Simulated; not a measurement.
The numbers below are computed, except where a source is named.
Q: The mean radii <r> (bohr) of the occupied orbitals of an atom or ion are listed with their occupations. Level of theory: scalar-relativistic Kohn-Sham, LB94 model potential, spin-polarised, spherical densities, finite nucleus; Fermi nuclear charge, rms radius of each element as measured or else 0.836 A^(1/3) + 0.57 fm (a radial shooting solver on a logarithmic mesh with Libxc functionals).

orbital  occ.      <r>
1s down     1  0.01160
1s up       1  0.01160
2s down     1  0.04862
2s up       1  0.04862
2p down     3  0.04684
2p up       3  0.04684
3s up       1   0.1259
3s down     1   0.1259
3p up       3   0.1326
3p down     3   0.1326
3d up       5   0.1214
3d down     5   0.1214
4s up       1   0.2703
4s down     1   0.2703
4p up       3   0.2959
4p down     3   0.2959
4d up       5   0.3053
4d down     5   0.3054
4f up       7   0.2938
4f down     7   0.2939
5s up       1   0.5435
5s down     1   0.5433
5p up       3   0.6200
5p down     3   0.6198
5d up       5   0.7144
5d down     5   0.7140
6s up       1    1.186
6s down     1    1.187
6p up       3    1.500
6p down     3    1.503
5f up       7    1.001
5f down     6    1.002

Name the element and its charge. Open shells, if any, are filled with parallel spins first.

A: Z = 102, nobelium, charge +3: No3+ in [Rn] 5f13. The 1s radius gives Z: for a bare nucleus <r> = (2 gamma + 1)/(2Z) with gamma = sqrt(1 - (Z/c)^2), 0.01145 bohr for Z = 102, and screening makes it slightly larger (0.01160 here). The occupations add up to 99, and the charge is Z minus that.

Time and hardware: the run behind this needed 0.35 s (wall time) on one thread (processor not recorded).
